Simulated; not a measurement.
The numbers below are computed, except where a source is named.
All-electron atom: Rn37+ in [Kr] 4d10 4f3. Code: a radial shooting solver on a logarithmic mesh with Libxc functionals. Model: scalar-relativistic Kohn-Sham, r2SCAN, spin-polarised, spherical densities, finite nucleus; open shells are filled with parallel spins first (spin-orbit coupling, left out, can overturn this in heavy ions); meta-GGA in the generalised Kohn-Sham scheme; Fermi nuclear charge, rms radius 5.6915 fm.

Unscreened Slater integrals over Kohn-Sham orbitals (hartree). They are taken over the spin-up orbitals.

integral     value
F0(4f,4f)   2.6664
F2(4f,4f)   1.4226
F4(4f,4f)  0.93112
F6(4f,4f)  0.68219
F0(4f,4d)   2.5512
F2(4f,4d)   1.2766
F4(4f,4d)  0.83064
G1(4f,4d)   1.3219
G3(4f,4d)  0.90976
G5(4f,4d)  0.66787
F0(4f,4p)   2.5635
F2(4f,4p)   1.3002
G2(4f,4p)   1.0429
G4(4f,4p)  0.76345
F0(4f,4s)   2.6345
G3(4f,4s)  0.94167
F0(4d,4d)   2.4909
F2(4d,4d)   1.2725
F4(4d,4d)  0.86548
F0(4d,4p)   2.4991
F2(4d,4p)   1.2842
G1(4d,4p)   1.6039
G3(4d,4p)   1.0250
F0(4d,4s)   2.5584
G2(4d,4s)   1.2808
F0(4p,4p)   2.5138
F2(4p,4p)   1.3123
F0(4p,4s)   2.5727
G1(4p,4s)   1.7340
F0(4s,4s)   2.6384

Derived for the open shells (J is the average intra-shell exchange parameter used in DFT+U). 4f: F4/F2 = 0.655, F6/F2 = 0.480, J = (286 F2 + 195 F4 + 250 F6)/6435 = 0.1179 hartree.

Time and hardware: the calculation behind this took 0.16 s of wall time on one thread (processor not recorded).
